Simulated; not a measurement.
```yaml
crystal:
  periodic: [false, false, false]
  atoms:
    - {symbol: Si, position_ang: [-0.467469, 1.328484, 0.274379]}
    - {symbol: Te, position_ang: [0.578523, -0.975525, 1.134287]}
    - {symbol: Te, position_ang: [-0.254294, -0.295039, -1.596808]}
basis:
  gaussian: {orbitals: def2-TZVPP, nuclear_model: gaussian}
total_charge: -1
magnetization: {spin_polarized: true, initial_magnetization: 1}
hamiltonian: {xc: {name: BHLYP}, dispersion: d3bj, pseudopotentials: {relativity: scalar}}
scf: {omitted_lower_state_checks: [starts]}
relax: {f_tol: 0.0001, max_steps: 1}
output: {forces: true}
```

```sh
$ dft run in.yaml --threads 4 --pin off --events-out ev --progress --plain --max-ram 3916MiB
```

Output, abridged:

```
Functional definition: BHLYP
1332 factors; integrals over basis functions are off by at most 2.1e-4 eV
mean field evaluation 1: about -22476.9137 eV, gradient 1.2e1 eV
mean field evaluation 2: about -22475.9488 eV, gradient 2.0e1 eV
mean field evaluation 4: about -22477.9017 eV, gradient 9.8e-1 eV
mean field evaluation 8: about -22478.0873 eV, gradient 1.6e-1 eV
mean field evaluation 16: about -22478.0876 eV, gradient 1.4e-3 eV
mean field evaluation 32: about -22478.0876 eV, gradient 8.9e-6 eV
mean field -22478.08762947 eV, -826.0544841878 hartree, gradient 8.9e-6 eV, S^2 0.757553; 0 other end points of the search recorded, 0 dependent functions left out
reference -22478.08775690 eV, -826.0544888708 hartree; 32, 31 occupied and 110, 111 virtual orbitals, 1332 factors
relax step   1: F+E_penalty+E_count = -22478.44157909 eV  Δ(F+E_penalty+E_count) = +0.000e0 eV  max|allowed force component| = 1.989e0 eV/Å  Δτ_max = 0.0000 Å  (72 SCF iters, accepted)
Error: geometry relaxation did not converge after 1 steps: max|allowed force component| = 1.99e0 eV/Å (threshold 1.0e-4). Raise `relax.max_steps` over both its present limit and 1, loosen `relax.f_tol`, or start from a geometry closer to equilibrium. Where this run's directory can be resumed (`checkpoint.write`), a resume goes on for up to `relax.max_steps` more
```

In this input the relaxation is allowed too few steps for its threshold. The SCF steps converged, but the relaxation ran out of steps.

Cost: the calculation behind this (3 atoms in its input) lasted 2.4 s of wall time on 4 threads of AMD EPYC 9R45. The host was shared, and the program was a development build.
